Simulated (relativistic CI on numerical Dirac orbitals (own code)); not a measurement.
## The 39-electron sequence from Es⁶⁰⁺ to Lr⁶⁴⁺

Calculated at this level of theory: Dirac-Coulomb-Breit CI, orbitals from a KLI potential per configuration, model QED, unscaled Slater integrals (own radial code, finite nucleus).

Configuration list (outside the closed core [Ar] 3d10): 4s2 4p6 4d3, 4s2 4p6 4d2 5s, 4s2 4p5 4d4, 4s2 4p6 4d2 4f, 4s 4p6 4d4, 4s2 4p6 4d 5s2, 4s2 4p6 4f 5s2, 4s2 4p6 4d 4f2, 4s2 4p6 4f2 5s, 4s2 4p6 4f3. Double excitations out of closed p, d and f shells are left out; levels of such configurations are missing from the list, as are those of other unlisted configurations, and high levels can miss mixing partners.

Energies above each ion's lowest level, in eV. Levels are followed by their leading LS label, which can pass from one level to another where the coupling changes.

```csv
Ion,4s2 4p6 4d3 2D_3/2,4s2 4p6 4d3 4F_5/2,4s2 4p6 4d3 4P_3/2,4s2 4p6 4d3 4P_1/2,4s2 4p6 4d3 2H_9/2,4s2 4p6 4d3 2G_7/2,4s2 4p6 4d3 2D_5/2
Es⁶⁰⁺,0,80.454,83.668,87.077,87.113,87.27,101.87
Fm⁶¹⁺,?,?,?,?,?,?,?
Md⁶²⁺,0,89.504,92.79,96.303,96.305,96.514,111.58
No⁶³⁺,0,94.303,97.625,101.19,101.17,101.41,116.71
Lr⁶⁴⁺,0,99.29,102.65,106.27,106.23,106.49,122.03
```

Fill in the row of Fm⁶¹⁺.

4s2 4p6 4d3 2D_3/2 0, 4s2 4p6 4d3 4F_5/2 84.89, 4s2 4p6 4d3 4P_3/2 88.139, 4s2 4p6 4d3 4P_1/2 91.6, 4s2 4p6 4d3 2H_9/2 91.62, 4s2 4p6 4d3 2G_7/2 91.803, 4s2 4p6 4d3 2D_5/2 106.64 (eV).

The lowest level keeps the configuration 4s2 4p6 4d3 and J = 3/2 throughout.

Run times: 5 timed runs behind this took 0.35 to 0.39 s of wall time each (median 0.36 s), on one thread of Intel Xeon 6975P-C (Granite Rapids). The hosts were shared with other jobs.
